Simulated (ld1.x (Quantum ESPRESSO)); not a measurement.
Values are calculated unless marked as measured or tabulated.
Potentials for Po (Z = 84) compared

Generated with ld1.x 7.5 (TM, RRKJ, ultrasoft, PAW), atompaw 4.2 or ONCVPSP 4.0.1. The cutoff is in Ry: for ld1.x and atompaw files where the sum of valence levels is converged to 10 mRy in a Bessel basis, for ONCV files where the hardest occupied wave has 1 mHa per electron of residual kinetic energy. The error is the largest all-electron minus pseudo excitation energy over each file’s own test configurations (ionisations up to +4, promotions, holes and added fractions of an electron), all of which were solved. The labels leave out finer settings (local radius, basis sizes, second energies), which also bear on the numbers. Spin-polarised tests are not counted. The rows are a selection from randomly drawn settings: files with unsolved tests, undetermined cutoffs or missed reference levels are left out.

A true bound ghost makes a file unfit for plane-wave use even where its test errors are small: the radial tests pick states by their node count and pass the ghost by.

| potential | cutoff (Ry) | largest error (meV) | bound ghosts |
| --- | --- | --- | --- |
| TM semilocal, PBE, scalar-relativistic, rc 1.35/2.10 (sp), local s, core correction no, reference 6s2 6p4 | 120 | +154 | none |
| TM, PBE, scalar-relativistic, rc 1.80/1.80/1.30 (spd), local smoothed, core correction yes, reference 5d10 6s2 6p3.5 | 90 | -361 | s, p |
| TM, PBE, non-relativistic, rc 1.85/2.05/1.70 (spd), local s, core correction yes, reference 6s2 6p3 | 25 | -167 | d |
| TM, PBEsol, scalar-relativistic, rc 1.40/1.75/1.60 (spd), local d, core correction no, reference 5d10 6s2 6p4 | 90 | -341 | s, p |
| ultrasoft, PBE, scalar-relativistic, rc 2.05/2.65 (sp), local smoothed, core correction yes, reference 6s1.5 6p4.5 | 8 | -42 | s, d |

(1) Fill in the row for Po: TM, BP86, scalar-relativistic, rc 1.75/2.45 (sp), local p, core correction yes, reference 6s2 6p4.

(2) Fill in the row for Po: RRKJ, PBE, scalar-relativistic, rc 1.90/1.85/1.30 (spd), local s, core correction no, reference 5d10 6s2 6p4.

(3) Fill in the row for Po: RRKJ, LDA (PZ), fully relativistic, rc 1.75/1.80 (sp), local s, core correction no, reference 6s2 6p4.

## Answers

(1) cutoff 30 Ry, largest error -426 meV, bound ghosts: none.

(2) cutoff 100 Ry, largest error -182 meV, bound ghosts: none.

(3) cutoff 35 Ry, largest error +229 meV, bound ghosts: none.

Run times: 8 timed runs behind this needed 0.96 to 4.5 s of wall time each (median 1.7 s), on one thread (processor not recorded).
